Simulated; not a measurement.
All-electron atom: Bh0.5+ in [Rn] 5f14 7s2 6d(up 4, down 0.5) (fractional occupations, a model configuration). Calculated with a radial shooting solver on a logarithmic mesh with Libxc functionals: scalar-relativistic Kohn-Sham, PBE, spin-polarised, spherical densities, finite nucleus; Fermi nuclear charge, rms radius 5.97 fm (estimated from 0.836 A^(1/3) + 0.57 fm).

Unscreened Slater integrals over Kohn-Sham orbitals (hartree). They are taken over the spin-up orbitals.

| integral | value |
|---|---|
| F0(6d,6d) | 0.43230 |
| F2(6d,6d) | 0.22544 |
| F4(6d,6d) | 0.14877 |
| F0(6d,7s) | 0.36467 |
| G2(6d,7s) | 0.13919 |
| F0(6d,5f) | 0.54994 |
| F2(6d,5f) | 0.15443 |
| F4(6d,5f) | 0.075659 |
| G1(6d,5f) | 0.059605 |
| G3(6d,5f) | 0.050064 |
| G5(6d,5f) | 0.039337 |
| F0(7s,7s) | 0.32874 |
| F0(7s,5f) | 0.41998 |
| G3(7s,5f) | 0.018426 |
| F0(5f,5f) | 1.0880 |
| F2(5f,5f) | 0.54899 |
| F4(5f,5f) | 0.36319 |
| F6(5f,5f) | 0.26870 |

Derived for the open shells (J is the average intra-shell exchange parameter used in DFT+U). 6d: Racah B = F2/49 - 5 F4/441 = 0.002914 hartree, C = 35 F4/441 = 0.01181 hartree, C/B = 4.05, F4/F2 = 0.660, J = (F2 + F4)/14 = 0.02673 hartree.

The calculation behind this took 0.49 s on one thread (processor not recorded).
